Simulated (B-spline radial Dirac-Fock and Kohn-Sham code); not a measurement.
These are calculated numbers from a B-spline atomic structure program; the model is Dirac-Fock energy differences between relaxed states, corrected for Breit and QED terms. Free atoms and ions in their tabulated ground configurations, energies from the vacuum level.

Question: Order these levels by binding energy, lowest first.
A. Eu 4d3/2
B. Pr⁺ 4d3/2
C. Au³⁺ 5p1/2
D. Sn⁶⁺ 4d
E. Fr⁶⁺ 6s
F. Md⁵⁺ 6p1/2

Answer: E (93.86 eV), F (105.7 eV), D (115.5 eV), C (119.8 eV), B (128.0 eV), A (148.9 eV).
